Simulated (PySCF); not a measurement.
Highest occupied level (eV) of eight silicon and germanium compounds: PBE beside HF, computed with PySCF for isolated molecules in the bases named; differences from unrounded values. The eight are the first of their class met in an unordered collection, after screening for sound electronic states; none was chosen by its value. Each molecule has one DFT geometry for both levels.

```json
[
 {"molecule": "CH7FN2Si, SMILES F[Si@H](NC)N", "basis": "def2-TZVP", "HF": "-10.57", "PBE": "-5.72", "difference": "4.85"},
 {"molecule": "F2GeH3NO, SMILES [NH2][Ge]([OH])([F])[F]", "basis": "def2-TZVP", "HF": "-12.62", "PBE": "-7.17", "difference": "5.44"},
 {"molecule": "C4H7ClSi, SMILES C(Cl)=C=C[SiH2]C", "basis": "def2-TZVP", "HF": "-9.72", "PBE": "-5.93", "difference": "3.79"},
 {"molecule": "Si(Cl)2(GeH3)(OH) (Cl2GeH4OSi), SMILES O[Si](Cl)(Cl)[GeH3]", "basis": "def2-TZVP", "HF": "-11.29", "PBE": "-7.33", "difference": "3.96"},
 {"molecule": "C4H5NSi, SMILES C(C1[SiH2]CC=1)#N", "basis": "def2-TZVP", "HF": "-10.37", "PBE": "-6.99", "difference": "3.38"},
 {"molecule": "H8N2OSi2, SMILES N[SiH2]N[SiH2]O", "basis": "def2-TZVP", "HF": "-10.83", "PBE": "-6.01", "difference": "4.82"},
 {"molecule": "CH₅FO₂Si₂, SMILES C1O[SiH2][Si@]1(F)O", "basis": "def2-TZVP", "HF": "-10.55", "PBE": "-6.52", "difference": "4.03"},
 {"molecule": "2-(disilanyl)ethanol (C2H10OSi2), SMILES OCC[SiH2][SiH3]", "basis": "def2-TZVP", "HF": "-10.77", "PBE": "-6.31", "difference": "4.46"}
]
```

PBE lies below HF in 0 and above it in 8 of the eight; the mean signed difference is 4.34 and the largest 5.44 eV.
